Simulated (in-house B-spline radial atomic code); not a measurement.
Atomic self-consistent-field run: the einsteinium ion Es⁺. Method: Dirac-Kohn-Sham PBE, spherical fractional occupations, Fermi nucleus of rms radius 5.85048 fm. Calculated with a radial B-spline atomic code at the basis-set limit.

Command:
```bash
python run_scf.py task.json out
```
Settings (nuclear radius in fm, mass in u):
```
Z                99
configuration    [Rn] 5f11 7s1
hamiltonian      dirac
method           pbe,pbe
spin_polarised   False
nucleus          fermi
rms_radius       5.85048
atomic_mass      252.08298
speed_of_light   137.035999084
```

Output (hartree, bohr):
```
 radial grid: 80 intervals, B-splines of order 8, outer radius 60 bohr

 iter        energy (Eh)    residual
    1      -33966.720733    2.17e+00
    2      -33968.964151    2.22e-01
    3      -33969.321375    7.89e-02
    4      -33969.342734    2.93e-02
    5      -33969.340469    1.04e-02
    6      -33969.333847    1.60e-02
    7      -33969.344946    1.85e-03
    8      -33969.345085    1.01e-04
    9      -33969.345085    7.55e-06
   10      -33969.345085    9.56e-08

 total energy                    -33969.34509
 kinetic                           43412.2283
 electron-nucleus                 -89349.7135
 Hartree                           12517.9857
 exchange-correlation               -549.8456

 first-order corrections (not in the total)
   Gaunt                            55.1746
   retardation                      -5.7633
   frequency dependence             -1.4215
   self-energy                      47.0780
   Uehling                         -13.2423
   Wichmann-Kroll                    0.7612
   recoil                            0.0402

 orbital      occ     eigenvalue          <r>       <r^2>       <1/r>     <1/r^2>       <r^4>       r_max    small
 1s1/2      2.000     -5093.2212    0.0122043 0.000211581     140.547     57561.2 1.31494e-07    0.007066  1.51e-01
 2s1/2      2.000      -978.9653    0.0503171  0.00307556     36.1838     9833.63 1.71301e-05     0.04325  3.62e-02
 2p1/2      2.000      -947.8431    0.0402467  0.00207698     36.2381     3247.13 9.52264e-06     0.03013  3.65e-02
 2p3/2      4.000      -743.9223    0.0514802  0.00323329     24.8238     849.183 2.05976e-05     0.04002  2.98e-02
 3s1/2      2.000      -252.9284     0.131497   0.0199641     13.0434     2358.81 0.000608035      0.1226  1.26e-02
 3p1/2      2.000      -238.3809     0.122875   0.0177614     12.9719     813.904 0.000506751      0.1129  1.26e-02
 3p3/2      4.000      -190.4985     0.142968   0.0237928     9.94055     216.179   0.0008867      0.1323  1.06e-02
 3d3/2      4.000      -167.5194     0.122725   0.0176805     9.84474      122.65 0.000550139      0.1011  1.05e-02
 3d5/2      6.000      -158.2468     0.128521   0.0192623     9.28366       106.1 0.000642149      0.1062  1.00e-02
 4s1/2      2.000       -67.2424     0.283901   0.0911703     5.59756     662.275   0.0118948       0.272  4.70e-03
 4p1/2      2.000       -60.4696     0.280853   0.0899675     5.49337      226.84   0.0118522      0.2671  4.60e-03
 4p3/2      4.000       -47.5318      0.31928    0.115812     4.45561     61.2629   0.0194689      0.3039  3.84e-03
 4d3/2      4.000       -36.8061     0.313236    0.113021      4.2822     33.5439     0.01956      0.2906  3.63e-03
 4d5/2      6.000       -34.4959     0.324299     0.12091     4.08449     29.0839   0.0223048      0.3008  3.45e-03
 5s1/2      2.000       -15.5361     0.578739    0.374698     2.53556     182.181    0.196147      0.5545  1.62e-03
 5p1/2      2.000       -12.7513     0.596455    0.399777      2.4252     59.9893    0.227093       0.566  1.52e-03
 5p3/2      4.000        -9.4337     0.677488    0.515402     2.02831     16.3718    0.378409      0.6397  1.23e-03
 4f5/2      6.000       -20.3636     0.307572     0.11004     3.84338     17.8217   0.0210563      0.2516  3.11e-03
 4f7/2      8.000       -19.7262     0.312873    0.113712     3.76919     17.0631   0.0224093       0.256  3.04e-03
 5d3/2      4.000        -5.3495     0.742746    0.626791     1.80859     7.99823    0.590704      0.6784  1.01e-03
 5d5/2      6.000        -4.8576     0.770672    0.674906     1.72929     6.90834     0.68707      0.7016  9.52e-04
 6s1/2      2.000        -2.3639      1.28104      1.8364     1.05145     36.4022     4.88851       1.166  3.87e-04
 6p1/2      2.000        -1.5421       1.4303      2.3069    0.929928     10.1867     8.03924       1.265  3.08e-04
 6p3/2      4.000        -1.0368      1.71137      3.3135    0.753647      2.5211     16.9586       1.484  2.12e-04
 5f5/2      4.714        -0.4455       1.1335     1.60083     1.19255     2.50618     6.10205      0.8397  4.90e-04
 5f7/2      6.286        -0.3799      1.18069     1.75653     1.15095      2.3275     7.75531      0.8578  4.62e-04
 7s1/2      1.000        -0.3474      3.54438     14.1266    0.353028     3.73991     301.496       3.071  4.62e-05
```


For the Dirac Hamiltonian the kinetic term is c α·p + (β - 1)c².

Timing: the run behind this needed 1.4 s (wall time) on one thread (processor not recorded).
